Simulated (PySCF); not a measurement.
Ranking problems on computed properties.

All species are isolated and taken at one optimised geometry, non-relativistic unless stated. Electronic properties by PySCF.

The conformers computed, where there is a choice (atom-mapped SMILES and torsion angles):
- `[CH:1]#[C:2]/[C:3]([CH3:4])=[CH:5]/[C:6](=[O:7])[N:8]([CH3:9])[CH3:10]`: C3–C5–C6–O7 38°, C5–C6–N8–C9 7°
- `[CH3:1][O:2][Si@@H:3]([Cl:4])[C:5]1=[C:6]([Cl:7])[CH2:8][CH2:9]1`: C1–O2–Si3–Cl4 -173°, O2–Si3–C5–C6 66°
- `[CH3:1][c:2]1[cH:3][cH:4][cH:5][c:6]([N+:7](=[O:8])[O-:9])[cH:10]1`: C5–C6–N7–O8 180°
- `[CH3:1][CH2:2][n:3]1[n:4][c:5]([CH3:6])[c:7]([S:8][CH3:9])[n:10]1`: C1–C2–N3–N4 -88°, C5–C7–S8–C9 -179°
- `[SH:1][c:2]1[cH:3][cH:4][cH:5][s:6]1`: H–S1–C2–C3 -179°
- `[CH2:1]=[CH:2][C:3](=[O:4])[NH:5][CH2:6][CH2:7][C:8]#[C:9][CH3:10]`: C1–C2–C3–O4 -1°, C2–C3–N5–C6 -174°, C3–N5–C6–C7 109°, N5–C6–C7–C8 60°
- `[CH3:1][C:2]([CH3:3])([CH3:4])[n:5]1[cH:6][c:7]([F:8])[n:9][n:10]1`: C1–C2–N5–C6 -121°
- `[CH3:1][C:2](=[O:3])[C@@H:4]1[SiH2:5][C@@H:6]1[CH:7]([Cl:8])[Cl:9]`: C1–C2–C4–Si5 -142°, Si5–C6–C7–Cl8 87°
- `[CH3:1][C:2]([CH3:3])([CH3:4])[C@@H:5]1[CH2:6][C@@H:7]1[F:8]`: C1–C2–C5–C6 20°
- `[CH3:1][CH2:2][Si@H:3]([O:4][CH:5]=[O:6])[S:7][CH3:8]`: C1–C2–Si3–O4 177°, C2–Si3–O4–C5 177°, Si3–O4–C5–O6 0°, C2–Si3–S7–C8 -168°
- `[CH3:1][C@@H:2]([O-:3])[CH2:4][C@H:5]([CH3:6])[C:7]([F:8])=[C:9]([F:10])[F:11]`: C1–C2–C4–C5 -65°, C2–C4–C5–C6 -64°, C4–C5–C7–F8 72°
- `[CH3:1][O:2][c:3]1[cH:4][cH:5][cH:6][c:7]([CH2:8][NH2:9])[cH:10]1`: C1–O2–C3–C4 2°, C6–C7–C8–N9 89°, H–N9–C8–C7 59°, H–N9–C8–C7 -58°
- `[CH2:1]=[CH:2][C@@H:3]1[CH2:4][C@H:5]([O:6][CH3:7])[S:8]1(=[O:9])=[O:10]`: C1–C2–C3–C4 -145°, C4–C5–O6–C7 -171°

The conformers of `O=S(=O)(O)[C@H]1[C@@H]2CC[C@H]1C2` and `CS[Si@H](O)CCC=O` aren't listed.

(1) Rank by HOMO energy, lowest first (PBE0/pcSseg-1 at GFN2-xTB geometries).
A. `C#C/C(C)=C/C(=O)N(C)C`
B. `CC1=CC([N+](=O)[O-])=CC=C1`
C. `CO[Si@@H](Cl)C1=C(Cl)CC1`
D. `CCn1nc(C)c(SC)n1`

(2) By how much do the two ends of that ranking differ?

(3) Rank by dipole moment, highest first (PBE0/pcSseg-1 at GFN2-xTB geometries).
A. `CC1=CC([N+](=O)[O-])=CC=C1`
B. `SC1=CC=CS1`
C. `CC(=O)[C@@H]1[SiH2][C@@H]1C(Cl)Cl`
D. `Fc1nnn(C(C)(C)C)c1`
E. `C=CC(=O)NCCC#CC`

(4) Give the two extremes of that set in atomic units.

(5) Rank by HOMO–LUMO gap, lowest first (PBE0/pcSseg-1 at GFN2-xTB geometries).
A. `C1[C@H]2CC[C@@H]1[C@H]2S(O)(=O)=O`
B. `CC[Si@H](OC=O)SC`
C. `Sc1cccs1`
D. `O[Si@H](CCC=O)SC`
E. `C#C/C(C)=C/C(=O)N(C)C`
F. `CC(C)(C)[C@@H]1C[C@@H]1F`
G. `CC(C)(C)n1cc(F)nn1`
H. `ClC(Cl)[C@H]1[SiH2][C@H]1C(=O)C`

(6) Rank by smallest rotational constant, lowest first (GFN2-xTB).
A. `C#C/C(C)=C/C(=O)N(C)C`
B. `C[C@@H]([O-])C[C@H](C)C(F)=C(F)F`
C. `CC(C)(C)[C@@H]1C[C@@H]1F`
D. `O=S1(=O)[C@@H](C[C@@H]1OC)C=C`
E. `CC(C)(C)n1cc(F)nn1`
F. `COC1=CC=CC(CN)=C1`

(7) Give the two extremes of that set in cm⁻¹.

## Answers

(1) B (-7.82 eV), C (-7.42 eV), A (-6.94 eV), D (-6.04 eV).

(2) By 1.78 eV, between `CCn1nc(C)c(SC)n1` and `Cc1cccc([N+](=O)[O-])c1`.

(3) D (5.44 D), A (5.03 D), C (4.32 D), E (3.87 D), B (0.80 D).

(4) `Sc1cccs1`: 0.32 au; `CC(C)(C)n1cc(F)nn1`: 2.14 au.

(5) D (5.13 eV), E (5.53 eV), C (5.67 eV), H (6.17 eV), B (6.86 eV), G (7.15 eV), F (9.07 eV), A (9.38 eV).

(6) B (0.501 GHz), A (0.605 GHz), F (0.659 GHz), D (0.732 GHz), E (0.782 GHz), C (1.407 GHz).

(7) `C[C@@H]([O-])C[C@H](C)C(F)=C(F)F`: 0.0167 cm⁻¹; `CC(C)(C)[C@@H]1C[C@@H]1F`: 0.0469 cm⁻¹.

Cost: 15 timed runs behind this (PBE0/pcSseg-1 NMR shielding; inputs of 10 to 21 atoms) took 9.1 s to 3.1 min of wall time each (median 52 s), on one thread of various Arm Neoverse and Intel Xeon processors (where recorded). Some hosts were shared with other jobs.
